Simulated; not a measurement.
# Abstraction of H: GaH2Cl + GeH3(CH2) → GaHCl + GeH3(CH3)

Species: GaH2Cl `[Cl][GaH2]`, singlet; GeH3(CH2), doublet; GaHCl `[Cl][GaH]`, doublet; GeH3(CH3) (methyl germane), singlet. A radical takes H: the energy is the difference in strength between the Ga–H bond broken and the C–H bond made.

Shapes, held fixed at every level: PBE0-D4/def2-TZVP. Programs: an electronic-structure code. The zero-point and thermal change to 298 K, harmonic and unscaled (PBE0-D4/def2-TZVP), is +13.8 kJ/mol.

Task: Estimate ΔH(298 K) of this reaction.

Result: The highest level, CCSD(T)/def2-TZVPP, gives ΔH(298 K) = -91.0 kJ/mol; the levels span -108.2 to -88.0. The column of differences is taken from that level and isn't an error. No measured value is set beside it here. Open shells run unrestricted unless RO is named. Relativity is left out for Ga, Ge unless named. Correlated rows may include outer-core shells of Ga, Ge, which these sets cover unevenly. Core time is wall time times threads, on shared x86 and Arm servers, and rough.

| level | kind | ΔH(298 K) (kJ/mol) | less CCSD(T)/def2-TZVPP | core time (sum over the molecules) |
| --- | --- | --- | --- | --- |
| PBE-D4/def2-TZVPP | GGA | -108.2 | -17.2 | 16 s |
| B3LYP-D4/def2-TZVPP | global hybrid | -100.4 | -9.4 | 24 s |
| r2SCAN0-D4/def2-TZVPP | global hybrid | -89.7 | +1.3 | 36 s |
| wB97M-V/def2-TZVPP | range-separated hybrid | -101.1 | -10.1 | 64 s |
| wB97X-V/def2-TZVPP | range-separated hybrid | -91.5 | -0.5 | 54 s |
| B2PLYP/def2-TZVPP | double hybrid | -98.3 | -7.3 | 29 s |
| CCSD/def2-SVP | coupled cluster or CI | -88.0 | +3.0 | – |
| CCSD(T)/def2-TZVPP | coupled cluster or CI | -91.0 | 0.0 | 4.1 min |

Cost: 36 timed runs behind this (inputs of 3 to 8 atoms) took 0.35 to 84 s of wall time each (median 4.3 s), on 2 to 4 threads of Arm Neoverse V2 (where recorded). For example: PBE-D4/def2-TZVPP single point (4 runs), 0.5 to 2.6 s each; B3LYP-D4/def2-TZVPP single point (4 runs), 0.8 to 4.1 s each; wB97M-V/def2-TZVPP single point (4 runs), 2.2 to 12 s each; PBE0-D4/def2-TZVP vibrational analysis (4 runs), 6 to 84 s each. Each time covers all that its run computed. Some hosts were shared with other jobs. The program was a development build.
